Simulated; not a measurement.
Basis sets compared for trans-PdBr2(phosphinine)2 (C₁₀H₁₀Br₂P₂Pd). Total charge 0; singlet. Geometry PBE-D4/def2-SVP. The program on 2 threads of AMD EPYC 7R13 on a shared host and a share (18 GiB) of an NVIDIA H100 80GB HBM3; times are rough, and most runs start from earlier orbitals.

```xyz
25

Br    0.2062    2.1780    1.1502
Br   -0.2088   -2.1757   -1.1473
C    -2.9205    0.8016    1.9850
C    -4.1988    0.5129    2.4776
C    -4.9239   -0.6468    2.1524
C    -4.4329   -1.6438    1.2915
C    -3.1802   -1.5937    0.6685
C     3.2178    1.5483   -0.5994
C     4.4725    1.5948   -1.2186
C     4.9290    0.6394   -2.1435
C     4.1644   -0.4713   -2.5418
C     2.8776   -0.7481   -2.0651
P    -2.0909   -0.2670    0.9026
P     2.0834    0.2781   -0.9175
Pd   -0.0058    0.0089   -0.0127
H    -2.3932    1.7253    2.2694
H    -4.6626    1.2421    3.1627
H    -5.9234   -0.7807    2.5931
H    -5.0711   -2.5208    1.0927
H    -2.8402   -2.4015    0.0022
H     2.9042    2.3241    0.1160
H     5.1413    2.4338   -0.9633
H     5.9329    0.7670   -2.5762
H     4.6027   -1.1699   -3.2738
H     2.3204   -1.6350   -2.4046
```

In the def2 sets Pd takes a core potential; there is no spin–orbit coupling. Single mean-field runs in def2-TZVP are fitted with def2-universal-jkfit. The restricted singlet is unstable towards broken spin symmetry in Hartree–Fock (as tested in another run); at PBE-D4/def2-SVP, PBE0-D4/def2-SVP, PBE0-D4/def2-TZVP this wasn't settled. No other spin state of charge 0 was run.

Binding counts from free atoms (Br doublet, C triplet, P quartet, Pd singlet, H doublet) in the same basis, without a counterpoise term.

```tsv
level	functions	energy (Eh)	HOMO (eV)	LUMO (eV)	binding per atom (eV)	wall time
PBE-D4/def2-SVP	321	-6343.4779	-5.25	-3.36	4.73	2.3 s
PBE0-D4/def2-SVP	321	-6343.7049	-6.61	-2.63	4.60	3.1 s
```

Estimate the rows for PBE-D4/def2-TZVP (with forces), PBE0-D4/def2-TZVP.


```
                         level  functions  energy (Eh)  HOMO (eV)  LUMO (eV)  binding per atom (eV)  wall time
PBE-D4/def2-TZVP (with forces)        580   -6344.7854      -5.44      -3.49                   4.68        6 s
             PBE0-D4/def2-TZVP        580   -6345.0034      -6.77      -2.73                   4.56      4.9 s
```
